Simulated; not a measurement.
Reaction (redistribution): `[CH3][In]([F])[GeH3]` + `CN[SiH2]CCl` → `C[NH][In]([CH3])[F]` + `ClC[SiH2][GeH3]`

Program: an electronic-structure code. Geometries: PBE0-D4/def2-TZVP. ΔE: electronic, gas phase. CCSD(T)/CBS adds triple-zeta CCSD(T) − MP2 to the extrapolated MP2 energy (def2 sets, frozen cores). Functionals use def2-TZVPP. B3LYP here is the variant with VWN-RPA as its local correlation; programs differ in this. Elements past krypton have def2 core potentials. For Ge, In outer-core shells are correlated without core-valence functions, which leaves a few kJ/mol of doubt a bond. Scalar relativity is left out up to krypton. Each species was taken in one conformer, which may not be the lowest.

`[CH3][In]([F])[GeH3]`:

Z-matrix (Å, degrees):
```
C
In 1 2.139
H 1 1.090 2 108.5
H 1 1.092 2 109.0 3 -118.2
H 1 1.090 2 111.6 3 121.5
F 2 1.974 1 108.7 3 31.2
Ge 2 2.592 1 141.2 3 -149.4
H 7 1.539 2 110.3 1 55.6
H 7 1.535 2 111.4 1 176.6
H 7 1.540 2 110.0 1 -62.7
```

`CN[SiH2]CCl`:

```xyz
13

C     0.918    0.222    1.665
N     0.431    0.993    0.541
Si    0.223    0.342   -1.024
C    -1.118   -0.982   -1.164
Cl   -2.681   -0.305   -0.618
H     1.429    0.864    2.388
H     1.651   -0.511    1.315
H     0.129   -0.327    2.195
H    -0.173    1.755    0.807
H    -0.142    1.450   -1.939
H     1.492   -0.323   -1.436
H    -0.908   -1.852   -0.539
H    -1.250   -1.326   -2.191
```

`C[NH][In]([CH3])[F]`:

```xyz
12

C     0.729    1.600   -1.282
N    -0.486    0.860   -1.044
In   -0.846   -0.604    0.255
C     0.206   -1.688    1.745
F    -2.734   -1.092   -0.024
H     0.611    2.675   -1.092
H     1.526    1.249   -0.621
H     1.098    1.486   -2.310
H    -1.256    1.143   -1.630
H    -0.483   -2.391    2.210
H     0.599   -1.006    2.498
H     1.036   -2.233    1.294
```

`ClC[SiH2][GeH3]`:

```xyz
11

Cl   -2.314    0.293    0.932
C    -1.399   -1.016    0.130
Si    0.007   -0.275   -0.891
Ge    1.411    1.061    0.488
H    -1.026   -1.679    0.911
H    -2.102   -1.574   -0.489
H     0.784   -1.399   -1.486
H    -0.576    0.536   -1.992
H     1.754    0.295    1.778
H     0.735    2.385    0.866
H     2.726    1.374   -0.247
```

CCSD(T)/CBS gives +79.6 kJ/mol.

Problem. Another level gave +84.6 kJ/mol. Which?
A. PBE0-D4/def2-TZVPP
B. HF/def2-TZVPP
C. PBE/def2-TZVPP
D. B3LYP-D4/def2-TZVPP

Solution. A. PBE0-D4 84.6, PBE 80.1, B3LYP-D4 89.1, HF/def2-TZVPP 98.9 kJ/mol.

Largest T1 diagnostic among the species: 0.014.

From PBE to PBE0 (25 % exact exchange), in def2-TZVPP and without D4, ΔE moves by +4.9 kJ/mol. In def2-TZVPP, CCSD(T) changes the Hartree–Fock value by −19.4 kJ/mol (the triples alone add −3.4 kJ/mol) and MP2 changes it by −16.7 kJ/mol.

CCSD(T)/CBS has its own doubt, a few kJ/mol and more with outer-core shells, so smaller differences from it don't rank the levels.

Wall-clock times of runs on species here (10 to 13 atoms): PBE0-D4/def2-TZVPP single point (4 runs), 3.5 to 7 s each on 2 to 4 threads; B3LYP-D4/def2-TZVPP single point (4 runs), 5.5 to 11 s each on 2 to 4 threads; PBE0-D4/def2-TZVP relaxation (4 runs), 22 to 42 s each on 2 to 4 threads, plus one NVIDIA H100 GPU for one of the runs; PBE0-D4/def2-TZVP vibrational analysis (2 runs), 2.1 to 2.6 min each on 2 to 4 threads, plus one NVIDIA H100 GPU for one of the runs; CCSD(T)/def2-TZVPP single point (4 runs), 14 s to 4.6 min each on 2 to 4 threads, plus one NVIDIA H100 GPU for one of the runs. The processor was Arm Neoverse V1 (where recorded). Some hosts and some GPUs were shared, and the program was a development build.
